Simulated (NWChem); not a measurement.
System: C₂H₃NO₂Si; SMILES O=C[Si@H]1N=CO1

```xyz
9

O      0.0489     2.6746     0.0344
C     -0.0869     1.5873     0.5356
Si     0.0499    -0.0091    -0.5242
N      1.1531    -1.2450     0.1113
C      0.0629    -1.8643     0.3923
O     -1.0865    -1.2288     0.0191
H     -0.2747     1.4784     1.6388
H      0.0000     0.2961    -1.9737
H     -0.0507    -2.8353     0.9008
```
Atoms are numbered in this order, from 1.

Computed with NWChem. Medium grid unless said otherwise, to which SCAN and Minnesota functionals are sensitive. All runs use the structure optimised with PBE0/def2-SVP. Hybrids' shares of exact exchange are those that their runs print; pure functionals count as 0. The functionals differ in more than this share.

```csv
row,share of exact exchange,orbital gap (eV)
PBE/def2-SVP,0.00,2.53
r2SCAN/def2-SVP,0.00,3.00
B3LYP/def2-SVP,0.20,4.69
PW6B95/def2-SVP,0.28,5.39
Hartree-Fock/def2-SVP,1.00,withheld
```

Question: Fit a straight line of the last column on the one before it, predict the withheld value, and compare with the run.

Answer: 
1. Means of the 4 shown rows: x = 0.120, y = 3.902. Slope Σ(x − x̄)(y − ȳ)/Σ(x − x̄)² = 0.5740/0.06080 = 9.441; intercept 2.770.
2. The shown rows scatter about the line by 0.167 (root mean square); the largest residual is -0.24, at PBE/def2-SVP.
3. At x = 1.00 (Hartree-Fock/def2-SVP; beyond the shown range) the line gives 12.21.
4. The run gives 12.99, +0.78 from the line, 4.7 times the scatter.
